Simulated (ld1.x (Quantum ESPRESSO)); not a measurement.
## Ta TM: all-electron and pseudo phase curves

tantalum (Ta), norm-conserving Troullier–Martins (Kleinman–Bylander form), made with ld1.x (Quantum ESPRESSO) 7.5 (PBEsol, scalar-relativistic). Core [Xe] 4f14, reference 5d3 6s1.5 6p0 (charge +0.5). Waves: 6s (bound): rc 2.35 bohr; 5d (bound): rc 2.35 bohr; 6p (bound, empty): rc 3.30 bohr. Local part: the p channel. Core correction: none.

The phase is arctan(r·u′/u) with u = r·R(r), unwrapped; energies in Ry, scanned from -3 to 5 Ry. A pole is an energy at which the radial function vanishes at the test radius. The pseudo phase is shifted by a multiple of π to meet the all-electron one at the reference energy, and phase errors are pseudo minus all-electron; the curves can meet again beyond the range given. Levels narrower than the energy grid can be missing from the lists of poles.

For each channel, where are the poles, and over which energies does the pseudopotential scatter like the atom?

```tsv
channel	radius (bohr)	reference energy (Ry)	poles, all-electron	poles, pseudo	unbroken range about the reference energy with phases within 0.05 rad	phase error 1 Ry above the reference energy (rad)
s	3.59	-0.62	0.08, 4.55	0.05, 2.43	below 0.8	-0.016
p	3.59	-0.28	1.01	0.92, 4.26	below 1.6	-0.014
d	3.59	-0.51	-0.34, 2.75	-0.33, 3.72	below 0.3	+0.104
```

Phases in the s channel:

```
E (Ry)  all-electron  pseudo
 -3.00         1.380   1.380
 -2.52         1.353   1.352
 -2.04         1.308   1.308
 -1.56         1.219   1.218
 -1.08         0.913   0.910
 -0.60        -0.954  -0.954
 -0.12        -1.501  -1.506
  0.36        -1.641  -1.656
  0.84        -1.742  -1.801
  1.32        -1.891  -2.393
  1.80        -2.363  -4.433
  2.28        -3.961  -4.676
  2.76        -4.442  -4.783
  3.24        -4.578  -4.905
  3.72        -4.644  -5.253
  4.20        -4.687  -7.105
  4.68        -4.721  -7.613
```

The calculation behind this took 3.6 s (wall time) on one thread (processor not recorded).
